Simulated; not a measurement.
Two structures of C7H9F3O2, closed shell, reached by relaxing down either side of one saddle point (PBE0-D4/def2-TZVP). Energies are electronic, without zero-point energy. Program: an electronic-structure code. Basis: def2-TZVPP and def2-QZVPP. Cores are frozen in the correlated methods. Extrapolation: Hartree–Fock as exp(−7.88 √X), correlation as X^−2.97. First:

O1  (-0.403, 1.653, -1.604)
C2  (-0.543, 1.670, -0.418)
C3  (-1.178, 2.877, 0.317)
F4  (-1.533, 3.811, -0.548)
F5  (-0.307, 3.409, 1.179)
F6  (-2.259, 2.499, 0.999)
O7  (-0.222, 0.760, 0.472)
C8  (0.430, -0.508, 0.083)
C9  (0.621, -1.200, 1.414)
C10  (-0.470, -1.247, -0.870)
C11  (-1.047, -2.414, -0.630)
C12  (1.769, -0.201, -0.567)
H13  (1.645, 0.292, -1.530)
H14  (1.242, -0.580, 2.061)
H15  (1.120, -2.159, 1.271)
H16  (-0.335, -1.366, 1.911)
H17  (-0.611, -0.762, -1.830)
H18  (-1.661, -2.891, -1.384)
H19  (-0.934, -2.941, 0.310)
H20  (2.307, -1.138, -0.724)
H21  (2.369, 0.435, 0.087)
(Å)

Second:

```
atom    x (Å)    y (Å)    z (Å)
  O1   0.2034   1.7837  -0.5432
  C2  -0.7608   1.8914   0.3475
  C3  -1.5758   3.1789   0.0881
  F4  -2.1310   3.1407  -1.1239
  F5  -0.7876   4.2525   0.1520
  F6  -2.5366   3.3090   0.9863
  O7  -1.0143   1.1397   1.2401
  C8   1.0863  -1.2942  -0.1303
  C9   0.9616  -1.6219   1.3223
 C10  -0.0097  -1.6491  -1.0292
 C11  -1.1680  -2.1822  -0.6484
 C12   2.1680  -0.6713  -0.6234
 H13   0.7043   0.9513  -0.3914
 H14   1.8573  -1.3260   1.8682
 H15   0.8102  -2.6957   1.4608
 H16   0.1038  -1.1052   1.7598
 H17   0.1571  -1.4380  -2.0828
 H18  -1.9416  -2.4114  -1.3709
 H19  -1.3868  -2.4001   0.3903
 H20   2.2578  -0.4555  -1.6833
 H21   3.0024  -0.3963   0.0115
```

Q: Which bonds change from the first to the second?

A: C₇H₉F₃O₂ (C=CC(C)(C)OC(=O)C(F)(F)F) → C₂HF₃O₂ (O=C(O)C(F)(F)F) + C₅H₈ (C=CC(=C)C); bonds formed: O1–H13; bonds broken: O7–C8, C12–H13.

Q: Give the saddle point's structure and its height above each. (Judge from chemistry; the value comes from the calculation.)

A: Computed: 169.0 kJ/mol above the first and 138.2 kJ/mol above the second (CCSD(T) at an estimated basis limit (MP2 extrapolated from triple and quadruple zeta, plus CCSD(T) − MP2 in triple zeta)).
```
21
angstrom
O 0.4271 2.0543 -1.0567
C -0.5240 1.7972 -0.2875
C -1.1900 3.0164 0.4045
F -1.0926 4.1239 -0.3240
F -0.5781 3.2435 1.5792
F -2.4790 2.7993 0.6567
O -0.9559 0.6800 0.0345
C 0.6536 -0.9634 -0.1162
C 0.6383 -1.0646 1.3612
C -0.2503 -1.7524 -0.9238
C -1.0590 -2.6911 -0.4354
C 1.7127 -0.2768 -0.7626
H 1.1957 0.7955 -0.9814
H 1.1322 -0.2027 1.8080
H 1.2135 -1.9565 1.6403
H -0.3685 -1.1500 1.7622
H -0.2085 -1.5731 -1.9932
H -1.6795 -3.2881 -1.0923
H -1.1235 -2.9020 0.6253
H 1.9605 -0.6374 -1.7598
H 2.5752 -0.0520 -0.1392
```

No T1 diagnostic of these runs exceeds 0.019. The restricted Hartree–Fock reference is unstable towards an unrestricted one at one or more of these structures.

For scale, one of the runs: CCSD(T)/def2-TZVPP, 498 basis functions (an equivalent command: `dft run in.yaml --threads 11 --backend cuda`). The run took 51 s on 11 CPU threads and one NVIDIA H100 (shared host), with 3.8 GiB of host memory at its peak.
